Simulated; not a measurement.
Program: an electronic-structure code.

The input (input.yaml):

```yaml
crystal:
  periodic: [false, false, false]
  atoms:
    - { symbol: B, position_ang: [0.049379, 0.016749, 0.02898] }
    - { symbol: C, position_ang: [-0.019783, -0.024063, 1.597015] }
    - { symbol: H, position_ang: [-0.979758, -0.403765, 1.979456] }
    - { symbol: H, position_ang: [0.809703, -0.593552, 2.045915] }
    - { symbol: H, position_ang: [0.089013, 1.015699, 1.963211] }
    - { symbol: C, position_ang: [1.378206, 0.015324, -0.807767] }
    - { symbol: H, position_ang: [1.63756, -1.040785, -1.018802] }
    - { symbol: H, position_ang: [1.270668, 0.516636, -1.782469] }
    - { symbol: H, position_ang: [2.234738, 0.442753, -0.263469] }
    - { symbol: F, position_ang: [-1.107727, 0.054904, -0.646369] }
basis:
  gaussian: { orbitals: def2-SVP }
hamiltonian:
  xc: b3lyp
  dispersion: d4
md:
  timestep: 0.5
  n_steps: 25
  ensemble: nve
  temperature: 700.0
  initial_velocities: maxwell_boltzmann
  seed: 774584
  masses: [{ species: B, mass: 0.0 }]
```

Command:

```bash
$ dft run input.yaml --threads 2 --pin off --max-ram 3072MiB --backend cpu --events-out ev --progress --plain --runs-dir out
```

Question: What happens when this is run?

Answer: The input was rejected before any iteration.

```
Error: invalid value for `md.masses[].mass`: must be finite and > 0; got 0 u
```

Run time: the B3LYP-D4/def2-SVP dynamics run behind this (10 atoms in its input) lasted 0.03 s of wall time on 2 threads of Intel Xeon Platinum 8581C (Emerald Rapids). The host was shared with other jobs. The program was a development build.
